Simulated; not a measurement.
Results of a calculation; reference values are marked as such.
Xe V, configuration [Kr] 4d10 5s2 5p1 4f1 (not the ground configuration).

Code: a radial shooting solver on a logarithmic mesh with Libxc functionals. Model: scalar-relativistic Kohn-Sham, SCAN, spin-unpolarised, spherical densities, finite nucleus; meta-GGA in the generalised Kohn-Sham scheme; Fermi nuclear charge, rms radius 4.7859 fm.

Energy parts (eV):
total: -202552.147
kinetic: 213009.201
electron-nucleus: -487973.436
Hartree: 77479.317
exchange-correlation: -5067.228

Orbitals (lengths in bohr, moments of r in powers of bohr; <r^-3> diverges for s and p1/2; r(max) is where P^2 peaks):
\begin{tabular}{lrrrrrr}
orbital & occ. & eigenvalue (eV) & <r^2> & <r^-3> & <r^4> & r(max) \\ \hline
1s & 2 & -34477.55 & 0.0009640 & - & 2.438e-06 & 0.01715 \\
2s & 2 & -5422.918 & 0.01548 & - & 0.0004119 & 0.09685 \\
2p & 6 & -4866.938 & 0.01228 & 6172 & 0.0002990 & 0.07782 \\
3s & 2 & -1152.543 & 0.1068 & - & 0.01733 & 0.2784 \\
3p & 6 & -971.4598 & 0.1071 & 1195 & 0.01824 & 0.2725 \\
3d & 10 & -703.8619 & 0.09321 & 164.0 & 0.01583 & 0.2262 \\
4s & 2 & -246.9280 & 0.5808 & - & 0.4942 & 0.6618 \\
4p & 6 & -189.3000 & 0.6661 & 235.4 & 0.6718 & 0.6938 \\
4d & 10 & -105.0658 & 0.8911 & 25.26 & 1.331 & 0.7481 \\
5s & 2 & -61.6909 & 3.313 & - & 15.68 & 1.573 \\
5p & 1 & -47.4429 & 4.244 & 35.42 & 26.10 & 1.764 \\
4f & 1 & -24.7123 & 3.759 & 1.464 & 31.41 & 1.131 \\
\end{tabular}

The highest occupied level is 4f at -24.712 eV. The electron density at the nucleus is 2.805e+05 e/bohr^3 (large components only). The density falls to 0.001 e/bohr^3 at r = 3.48 bohr. Summed over all electrons, <r^2> = 30.59 bohr^2, which gives a Langevin (diamagnetic) susceptibility term of -24.2 x 10^-6 cm^3/mol.

Empty levels of this run are not shown, since the potential may be unsettled where no density lies.

Timing: the run behind this took 0.18 s of wall time on one thread (processor not recorded).
